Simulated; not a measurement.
A nudged elastic band was laid between two geometries of ClFH4OSiZn (9 atoms, charge 0, multiplicity 1).

The calculation used UKS PBE0-D4/def2-SVP.

```json
{"movable images": "9", "climbing image": "yes", "spring": "5.0 eV/Å²", "optimiser": "quadratic models (default)", "start path": "through a guess of the saddle point", "force threshold": "0.03 eV/Å", "iteration limit": "58", "end points": "relaxed"}
```

First end point:

```xyz
9
Properties=species:S:1:pos:R:3
Zn -1.252 -0.072 -1.686
F 0.118 -0.912 -2.521
Cl -3.203 0.675 -1.371
H 0.802 -0.442 -0.941
O 0.282 0.059 -0.269
Si 0.730 0.148 1.360
H -0.310 0.990 2.004
H 2.078 0.772 1.469
H 0.757 -1.218 1.955
```

Last end point:

```xyz
9
Properties=species:S:1:pos:R:3
Zn -1.313 0.087 -1.201
F 0.275 -0.691 -2.397
Cl -3.290 0.469 -1.801
H 0.660 -0.543 -1.493
O 0.213 -0.037 -0.164
Si 0.741 0.135 1.399
H -0.140 1.097 2.133
H 2.140 0.657 1.401
H 0.715 -1.174 2.121
```

Task: Which bonds break or form, and what moves?

Result: Bonds broken: H4–O5. Bonds formed: F2–H4.

Task: What energy profile does the band end with?

Result: It converged. The highest image is number 6 of 0 to 10, 19.1 kJ/mol above the first end and 2.8 kJ/mol above the last; the last end lies 16.3 kJ/mol above the first. A vibrational analysis at the climbing image gives one clearly imaginary mode, 319i cm⁻¹: a first-order saddle point. The orbitals stay closed-shell, which can raise the energy where a bond breaks towards radicals; this wasn't checked here.

```json
{"image": "0", "path coordinate (Å)": "0.00", "energy (kJ/mol)": "0.0", "H4–O5 (Å)": "0.99", "F2–H4 (Å)": "1.78"}
{"image": "1", "path coordinate (Å)": "0.23", "energy (kJ/mol)": "-0.1", "H4–O5 (Å)": "0.99", "F2–H4 (Å)": "1.78"}
{"image": "2", "path coordinate (Å)": "0.47", "energy (kJ/mol)": "-0.1", "H4–O5 (Å)": "0.99", "F2–H4 (Å)": "1.78"}
{"image": "3", "path coordinate (Å)": "0.70", "energy (kJ/mol)": "0.1", "H4–O5 (Å)": "0.99", "F2–H4 (Å)": "1.72"}
{"image": "4", "path coordinate (Å)": "0.94", "energy (kJ/mol)": "2.1", "H4–O5 (Å)": "1.01", "F2–H4 (Å)": "1.59"}
{"image": "5", "path coordinate (Å)": "1.17", "energy (kJ/mol)": "11.5", "H4–O5 (Å)": "1.07", "F2–H4 (Å)": "1.36"}
{"image": "6", "path coordinate (Å)": "1.41", "energy (kJ/mol)": "19.1", "H4–O5 (Å)": "1.24", "F2–H4 (Å)": "1.12"}
{"image": "7", "path coordinate (Å)": "1.65", "energy (kJ/mol)": "16.6", "H4–O5 (Å)": "1.44", "F2–H4 (Å)": "1.01"}
{"image": "8", "path coordinate (Å)": "1.90", "energy (kJ/mol)": "16.3", "H4–O5 (Å)": "1.49", "F2–H4 (Å)": "0.99"}
{"image": "9", "path coordinate (Å)": "2.15", "energy (kJ/mol)": "16.3", "H4–O5 (Å)": "1.49", "F2–H4 (Å)": "0.99"}
{"image": "10", "path coordinate (Å)": "2.39", "energy (kJ/mol)": "16.3", "H4–O5 (Å)": "1.49", "F2–H4 (Å)": "0.99"}
```

Task: What is the geometry of the highest image?

Result: 
```xyz
9
Properties=species:S:1:pos:R:3
Zn -1.294 0.097 -1.386
F 0.212 -0.887 -2.257
Cl -3.225 0.781 -1.872
H 0.540 -0.655 -1.207
O 0.161 -0.106 -0.160
Si 0.769 0.135 1.373
H -0.249 0.876 2.174
H 2.028 0.935 1.309
H 1.058 -1.176 2.027
```

Task: What are the harmonic wavenumbers there?

Result: 319i, 11, 51, 65, 103, 170, 348, 450, 489, 722, 741, 841, 943, 955, 1014, 1067, 1120, 1822, 2238, 2239, 2243 cm⁻¹.

Run time: 19 min on 4 threads of Arm Neoverse N1, with other jobs on the host, peak memory 0.47 GiB.
